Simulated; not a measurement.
Reaction (ligand exchange at a Y–N bond): `[CH3][Y]([CH3])[NH2]` + HCl → `[CH3][Y]([CH3])[Cl]` + NH₃

Calculated with an electronic-structure code (gas phase, PBE0-D4/def2-TZVP geometries, no zero-point term in ΔE). CBS: MP2 limit from def2 TZ/QZ plus the TZ coupled-cluster correction, frozen cores. This one scheme is used for every species. DFT in def2-TZVPP. B3LYP here is the variant with VWN-RPA as its local correlation; programs differ in this. Elements past krypton have def2 core potentials. For Y outer-core shells are correlated without core-valence functions, which leaves a few kJ/mol of doubt a bond. One conformer a species, not always the lowest.

`[CH3][Y]([CH3])[NH2]`:

Z-matrix (Å, degrees):
```
Y
C 1 2.363
N 1 2.132 2 118.0
C 1 2.363 2 116.4 3 149.4
H 1 2.855 2 101.8 3 -3.6
H 1 2.858 2 133.3 3 7.5
H 2 1.101 1 110.1 3 -73.3
H 2 1.099 1 113.1 3 168.8
H 2 1.098 1 115.2 3 45.9
H 4 1.099 1 112.2 2 2.6
H 4 1.099 1 112.1 2 -117.0
H 4 1.100 1 114.0 2 123.1
```

HCl:

```xyz
2

Cl   -0.411    0.487   -0.052
H     0.411   -0.487    0.052
```

`[CH3][Y]([CH3])[Cl]`:

```xyz
10

C    -1.001    0.900    1.375
Y    -0.104    0.731   -0.766
C     0.679   -1.436   -1.089
Cl    1.394    2.557   -1.468
H    -1.825    0.193    1.544
H    -1.370    1.897    1.644
H    -0.232    0.645    2.118
H     1.228   -1.765   -0.195
H    -0.131   -2.168   -1.225
H     1.363   -1.555   -1.938
```

NH₃:

Z-matrix (Å, degrees):
```
N
H 1 1.013
H 1 1.013 2 107.1
H 1 1.013 2 107.1 3 -114.5
```

(1) Is it downhill or uphill in electronic energy at CCSD(T)/CBS, and by how much? (Best estimate.)

(2) What do these levels give: LDA (SPW92), revPBE, BLYP, B3LYP, r2SCANh, CCSD(T)/def2-TZVPP? (An estimate is asked.)

Largest T1 diagnostic among the species: 0.012.

Results:

(1) The program gave: Downhill: ΔE = -1.43 eV.

(2) The calculation gave: LDA (SPW92) -1.34, revPBE -1.38, BLYP -1.36, B3LYP -1.42, r2SCANh -1.48, CCSD(T)/def2-TZVPP -1.37 eV.

From BLYP to BHLYP (50 % exact exchange), in def2-TZVPP and without D4, ΔE moves by −0.14 eV. Leaving LDA and LC-ωPBE aside and taking each functional with its dispersion term where it has one, the values, not all of them listed here, spread over 0.15 eV, from BHLYP-D4 to BLYP-D4. LDA lies +0.03 eV from PBE without D4. In def2-TZVPP, CCSD(T) changes the Hartree–Fock value by +0.23 eV (the triples alone add +0.02 eV) and MP2 changes it by +0.21 eV.

Wall times of runs on species here (2 to 12 atoms): BLYP-D4/def2-TZVPP single point (4 runs), 0.2 to 2.5 s each; PBE0-D4/def2-TZVPP single point (4 runs), 0.2 to 2.9 s each; BHLYP-D4/def2-TZVPP single point (4 runs), 0.25 to 3.3 s each; PBE0-D4/def2-TZVP relaxation (4 runs), 0.65 s to 2.3 min each; PBE0-D4/def2-TZVP vibrational analysis (4 runs), 1.5 s to 2.2 min each; CCSD(T)/def2-TZVPP single point (4 runs), 0.25 s to 3.8 min each. They ran on 2 to 4 threads of various AMD EPYC and Arm Neoverse processors (where recorded). Some hosts were shared with other jobs. The program was a development build.
